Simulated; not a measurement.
Abridged output of a molecular run:

```
Functional definition: HF
2086 factors; integrals over basis functions are off by at most 9.0e-4 eV
mean field evaluation 1: about -37599.2165 eV, gradient 7.7e1 eV
mean field evaluation 2: about -37599.6534 eV, gradient 7.7e1 eV
mean field evaluation 4: about -37609.5971 eV, gradient 1.0e1 eV
mean field evaluation 8: about -37609.8566 eV, gradient 1.1e0 eV
mean field evaluation 16: about -37609.8596 eV, gradient 3.1e-6 eV
mean field -37609.85956287 eV, -1382.1368460569 hartree, gradient 3.1e-6 eV, S^2 0.000000; 0 other end points of the search recorded, 0 dependent functions left out
13 core orbitals not correlated: weight in the atoms' cores, before any rotation towards them, 1.000 or more for the frozen orbitals, at most 0.000 for the correlated occupied ones
reference -37609.85956287 eV, -1382.1368460569 hartree; 28, 28 occupied and 271, 271 virtual orbitals, 2086 factors
second order -55.61773629 eV of doubles, -0.00000000 eV of singles
cycle   1  -52.56523819 eV  change     3.1e0 eV  update   2.9e-1
cycle   2  -54.48089856 eV  change    -1.9e0 eV  update   1.8e-1
cycle   3  -54.91031426 eV  change   -4.3e-1 eV  update   6.7e-2
cycle   4  -54.99044925 eV  change   -8.0e-2 eV  update   2.7e-2
cycle   5  -54.94997368 eV  change    4.0e-2 eV  update   8.8e-3
cycle   6  -54.93344280 eV  change    1.7e-2 eV  update   3.8e-3
cycle   7  -54.93684719 eV  change   -3.4e-3 eV  update   2.1e-3
cycle   8  -54.93651184 eV  change    3.4e-4 eV  update   7.3e-4
cycle   9  -54.93615324 eV  change    3.6e-4 eV  update   2.9e-4
cycle  10  -54.93648769 eV  change   -3.3e-4 eV  update   1.4e-4
cycle  11  -54.93655404 eV  change   -6.6e-5 eV  update   6.0e-5
cycle  12  -54.93638446 eV  change    1.7e-4 eV  update   3.0e-5
cycle  13  -54.93642649 eV  change   -4.2e-5 eV  update   1.4e-5
perturbative correction -2.86715281 eV, -0.1053659225 hartree
Total energy: -37667.66314217 eV, -1384.2610884158 hartree
```

Its atoms:

Cartesian coordinates in Å:
```
O 1.0942 3.4581 -0.9665
C 0.7166 2.4898 -0.4523
N 0.3247 1.4834 0.0811
Ti -0.2850 -0.0692 0.9130
F -1.9156 0.1702 1.4776
F 0.7454 -0.4535 2.2641
N -0.2477 -1.4656 -0.3211
C -0.2266 -2.3710 -1.1153
O -0.2060 -3.2420 -1.8806
```

(1) Which basis set was used?
A. def2-TZVPP
B. def2-SVPD
C. def2-SVP
D. def2-QZVPP

(2) Write the keys of the input that set method, charge and spin (a neutral closed shell needs none for the last two).

## Answers

(1) A. It gives 312 functions.

(2) 
```yaml
correlation: {method: ccsd_t}
```

Wall times of runs on this molecule (9 atoms): CCSD(T)/def2-SVP single point, 13 s; CCSD(T)/def2-TZVPP single point, 26 s. They ran on one NVIDIA H100 GPU, with 2 threads of AMD EPYC 7R13. The hosts and some GPUs were shared with other jobs. The program was a development build.
